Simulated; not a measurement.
Calculated with an electronic-structure code (gas phase, PBE0-D4/def2-TZVP geometries, no zero-point term in ΔE). CCSD(T)/CBS is the MP2 limit (def2-TZVPP, def2-QZVPP) plus CCSD(T) − MP2 in def2-TZVPP, frozen cores. Functionals use def2-TZVPP. B3LYP here is the variant with VWN-RPA as its local correlation; programs differ in this. One conformer a species, not always the lowest. Close contacts that the SMILES don't draw, and that count in the energies: H···Al 1.86 Å in `N[SiH2]B[CH2][AlH2]`.

Consider the formal exchange of groups at the Al–N bond: `CC[N](C)[AlH2]` + `CB[SiH2]N` → `N[SiH2]B[CH2][AlH2]` + ethylmethylamine.

```csv
level,ΔE (kJ/mol),difference from CCSD(T)/CBS
PBE-D4,2.3,-18.7
r2SCAN-D4,10.3,-10.7
PBE0-D4,6.7,-14.3
B3LYP-D4,30.3,9.3
ωB97X-V,25.1,4.1
ωB97M-V,17.2,-3.8
B2PLYP,30.7,9.7
PBE,3.8,-17.2
r2SCAN,10.5,-10.5
PBE0,7.9,-13.1
B3LYP,32.8,11.8
HF/def2-TZVPP,61.5,40.5
MP2/def2-TZVPP,22.5,1.5
SCS-MP2/def2-TZVPP,31.3,10.3
CCSD/def2-TZVPP,29.8,8.8
CCSD(T)/def2-TZVPP,22.6,1.6
HF/def2-QZVPP,61.8,40.8
MP2/def2-QZVPP,21.7,0.7
SCS-MP2/def2-QZVPP,30.8,9.8
HF/CBS(def2),61.8,40.8
MP2/CBS(def2),20.9,-0.1
CCSD/CBS(def2),28.2,7.2
CCSD(T)/CBS,21.0,0
```

Largest T1 diagnostic among the species: 0.013.

From PBE to PBE0 (25 % exact exchange), in def2-TZVPP and without D4, ΔE moves by +4.1 kJ/mol. In def2-TZVPP, CCSD(T) changes the Hartree–Fock value by −38.9 kJ/mol (the triples alone add −7.2 kJ/mol) and MP2 changes it by −39.0 kJ/mol.

CCSD(T)/CBS has its own doubt, a few kJ/mol and more with outer-core shells, so smaller differences from it don't rank the levels.

Wall times of runs on species here (12 to 15 atoms): PBE-D4/def2-TZVPP single point (4 runs), 2.2 to 3.8 s each; B3LYP-D4/def2-TZVPP single point (4 runs), 3.8 to 8 s each; MP2/def2-QZVPP single point (4 runs), 25 to 36 s each; CCSD(T)/def2-TZVPP single point (4 runs), 2 to 14 min each. They ran on 2 to 4 threads of Arm Neoverse V1 or Arm Neoverse V2 (where recorded). Some hosts were shared, and the program was a development build.
